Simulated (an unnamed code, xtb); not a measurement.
One start relaxed at several levels (xtb for GFN2-xTB, else the unnamed code in def2-TZVP; correlated levels with the program's default frozen cores; the unnamed code runs restricted): GeO2, start shape: linear.

```xyz
3

Ge     0.0000     0.0000     0.0000
O      0.5252     1.1132     1.1717
O     -0.5252    -1.1132    -1.1717
```
Charge 0, spin multiplicity 1.

CCSD(T) started from a stationary point reached with frozen-core MP2/def2-TZVP. Bonds are judged by distance (1.2 times the sum of covalent radii, 1.32 for bridging hydrogen, 1.5 where pieces are held stiffly; atoms across a flat four-ring of two O, N, S or halogen bridges, and doubly bridged s-block atoms, are not joined).

```
level     first stationary point  lowering from it (kcal/mol)     final structure  point group  Ge–O bonds (Å)  lowest mode (cm⁻¹)  rough cost (core-s, shared machine)
--------  ----------------------  ---------------------------  ------------------  -----------  --------------  ------------------  -----------------------------------
GFN2-xTB                 minimum                          0.0  same bonds, linear          D∞h           1.568                 170                                    -
MP2                      minimum                          0.0  same bonds, linear          D∞h           1.626                 207                                  100
CCSD(T)                  minimum                          0.0  same bonds, linear          D∞h           1.626                 202      2000 (from a pre-relaxed start)
```

CCSD(T): The T1 diagnostic is 0.025, a warning sign for a single-reference method.
